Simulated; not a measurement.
Results of a calculation; reference values are marked as such.
Mc, 115 electrons, occupied as [Rn] 5f14 6d8 7s2 7p3 6f2 (a chosen configuration; the ground configuration is not known). Level of theory: scalar-relativistic Kohn-Sham, SCAN, spin-polarised, spherical densities, finite nucleus; open shells are filled with parallel spins first (spin-orbit coupling, left out, can overturn this in heavy ions); meta-GGA in the generalised Kohn-Sham scheme; Fermi nuclear charge, rms radius 6.1 fm (estimated from 0.836 A^(1/3) + 0.57 fm) (a radial shooting solver on a logarithmic mesh with Libxc functionals).

Normalised radial functions P(r) = r R(r), r in bohr:

```
   r/bohr * 7s up, o 7s down (the largest magnitude, 0.673, reaches the edge; | marks zero, & curves that meet)
 0.001276                             |  &
  0.00218                             |   &
 0.003727                             |  *o
  0.00637                             | &
  0.01097                            &|
  0.01876                        o*   |
  0.03206                         &   |
  0.05479                             |   &
  0.09365                             |   &
   0.1601                    &        |
   0.2736                             |      &
   0.4676                             | &
   0.7991            o*               |
    1.366                             |                         *o
    2.353                             |                         o*
    4.022                             |   o*
    6.874                             &
    11.75                             &
    20.08                             &
    34.32                             &
```

7s up: eigenvalue -32.424 eV, 6 radial nodes at r = 0.00942, 0.0421, 0.111, 0.238, 0.480, 1.01 bohr, <r> = 1.96 bohr, 90 % of the charge inside 2.79 bohr. 7s down: eigenvalue -30.151 eV, 6 radial nodes at r = 0.00942, 0.0421, 0.111, 0.238, 0.480, 1.01 bohr, <r> = 1.92 bohr, 90 % of the charge inside 2.71 bohr.

Timing: the calculation behind this took 0.57 s on one thread (processor not recorded).
